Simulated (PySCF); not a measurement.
Members of one family of related compounds. Method: PySCF 2.14.0, density-fitted response routines, TDDFT CAM-B3LYP/def2-SVPD, vertical, gas phase, core orbitals frozen in the response. Geometries: PBE0-D3(BJ)/def2-SVP; one conformer of each isolated species. Triplets are in the Tamm–Dancoff approximation. 'Strongest' means the level of largest summed f among the lowest 10 singlets; it needn't be the same kind of state in each. Relativistic effects are left out although some hold elements past zinc.

Problem. Rank by computed lowest singlet excitation energy, lowest first.
A. `O[B](O)[GeH2][CH2][GeH3]`
B. `CC#[C][GeH2][CH2][GeH3]`
C. `O=[C]([GeH2][CH2][GeH3])C(F)(F)F`
D. `C[NH][GeH2][CH2][GeH3]`

Solution. C (3.50 eV), D (5.81 eV), B (6.02 eV), A (6.87 eV).

```json
{"SMILES": "O=[C]([GeH2][CH2][GeH3])C(F)(F)F", "S1 (eV)": "3.50", "gap (eV)": "8.26", "first f ≥ 0.01 (nm)": "156", "α (au)": "101.9", "f (strongest)": "0.09", "strongest (eV)": "8.03", "S1 mainly": "H→L (96%)"}
{"SMILES": "C[NH][GeH2][CH2][GeH3]", "S1 (eV)": "5.81", "gap (eV)": "8.95", "first f ≥ 0.01 (nm)": "191", "α (au)": "95.6", "f (strongest)": "0.18", "strongest (eV)": "8.04", "S1 mainly": "H→L (52%)"}
{"SMILES": "CC#[C][GeH2][CH2][GeH3]", "S1 (eV)": "6.02", "gap (eV)": "9.68", "first f ≥ 0.01 (nm)": "165", "α (au)": "110.3", "f (strongest)": "0.19", "strongest (eV)": "7.53", "S1 mainly": "H→L+2 (15%)"}
{"SMILES": "O[B](O)[GeH2][CH2][GeH3]", "S1 (eV)": "6.87", "gap (eV)": "9.45", "first f ≥ 0.01 (nm)": "180", "α (au)": "98.5", "f (strongest)": "0.18", "strongest (eV)": "7.01", "S1 mainly": "H→L+1 (61%)"}
```

H and L stand for HOMO and LUMO.

Mean S1 by what the SMILES shows (count): single bonds only 6.34 eV (2); a double or triple bond but no aromatic ring 4.76 eV (2).

- `O=[C]([GeH2][CH2][GeH3])C(F)(F)F`: Löwdin shares by element: HOMO oxygen 44%, carbon 27% or more, germanium 13% or more; LUMO carbon 43% or more, oxygen 34%, germanium 8% or more.
- `C[NH][GeH2][CH2][GeH3]`: Löwdin shares by element: HOMO nitrogen 58%, carbon 12% or more, germanium 8% or more, hydrogen 6% or more (atoms not listed hold the other 17%); LUMO germanium 46%, carbon 9% or more, hydrogen 5% or more (atoms not listed hold the other 40%).
- `CC#[C][GeH2][CH2][GeH3]`: Löwdin shares by element: HOMO carbon 82% (atoms not listed hold the other 18%); LUMO germanium 45%, carbon 14% or more (atoms not listed hold the other 41%).
- `O[B](O)[GeH2][CH2][GeH3]`: Löwdin shares by element: HOMO germanium 33%, carbon 24%, boron 17% (atoms not listed hold the other 26%); LUMO oxygen 37%, boron 30%, hydrogen 12% or more (atoms not listed hold the other 21%).

Cost: 4 timed runs behind this (TDDFT CAM-B3LYP/def2-SVPD; inputs of 15 to 16 atoms) took 2.5 to 11 min of wall time each, on one thread of Arm Neoverse V1. The hosts were shared with other jobs, which can slow a run.
